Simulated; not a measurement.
**A basis-limit estimate, worked out**

An elementary step of C₂H₇AlO, closed shell (C₂H₇AlO ([CH3][Al]([CH3])[OH]) → CH₃AlO ([CH3][Al][O]) + CH₄; bonds formed: C2–H4; bonds broken: Al1–C2, O3–H4). “Start” is the structure reached by relaxing down from the saddle towards the reactants; PBE0-D4/def2-TZVP structures. The saddle:

```
atom    x (Å)    y (Å)    z (Å)
 Al1  -0.3323  -0.7285  -0.4004
  C2   0.8117  -0.1037   1.3702
  O3  -0.2141  -2.2706   0.1164
  H4   0.4454  -1.2980   1.0109
  C5  -0.8380   0.7452  -1.5463
  H6   0.0619   0.6077   1.7307
  H7   1.5812   0.4269   0.7996
  H8   1.3083  -0.5063   2.2561
  H9   0.0404   1.2886  -1.9047
 H10  -1.3895   0.3807  -2.4166
 H11  -1.4752   1.4581  -1.0161
```

Program: an electronic-structure code. Basis: def2-TZVPP and def2-QZVPP. Cores are frozen in the correlated methods.

Energies in eV:

| quantity | saddle | start |
| --- | --- | --- |
| Hartree–Fock, triple zeta (X = 3) | -10792.24533 | -10795.85234 |
| Hartree–Fock, quadruple zeta (X = 4) | -10792.65551 | -10796.26084 |
| MP2 correlation, X = 3 | -19.47727 | -18.60855 |
| MP2 correlation, X = 4 | -20.80488 | -19.93099 |
| CCSD(T) correlation, X = 3 | -21.04152 | -20.29838 |

Problem. Work out the barrier at the basis limit: extrapolate Hartree–Fock as E(X) = E∞ + A exp(−7.88 √X) and the MP2 correlation as E(X) = E∞ + B X^−2.97 (the exponents that Neese and Valeev fitted for def2-TZVPP and QZVPP), then add CCSD(T) − MP2 in triple zeta.

Solution. Each step is linear, so take the differences first (saddle − start): Hartree–Fock 3.60701 (X = 3) and 3.60533 (X = 4); MP2 correlation -0.86872 and -0.87389; CCSD(T) correlation -0.74314.
Two points give E∞ = E(4) + w [E(4) − E(3)], with w = 1/(exp(7.88 (2 − √3)) − 1) = 0.1377 for Hartree–Fock and w = 1/((4/3)^2.97 − 1) = 0.7407 for the correlation.
Hartree–Fock: 3.60533 + 0.1377 × (-0.00168) = 3.6051 eV.
MP2 correlation: -0.87389 + 0.7407 × (-0.00517) = -0.8777 eV.
CCSD(T) − MP2: -0.74314 − (-0.86872) = 0.1256 eV.
Sum: 3.6051 + (-0.8777) + 0.1256 = 2.8530 eV, or 65.79 kcal/mol. Plain CCSD(T) in triple zeta gives 2.8639 eV, so the larger basis shifts the result by -0.0109 eV.

No T1 diagnostic of these runs exceeds 0.020.

Labels in which every atom is bracketed show which atoms are joined, not bond orders.

For scale, one of the runs: CCSD(T)/def2-TZVPP, 233 basis functions (an equivalent command: `dft run in.yaml --threads 4`). Hardware: 4 CPU threads, shared host. Wall time 76 s; peak host memory 4.1 GiB.
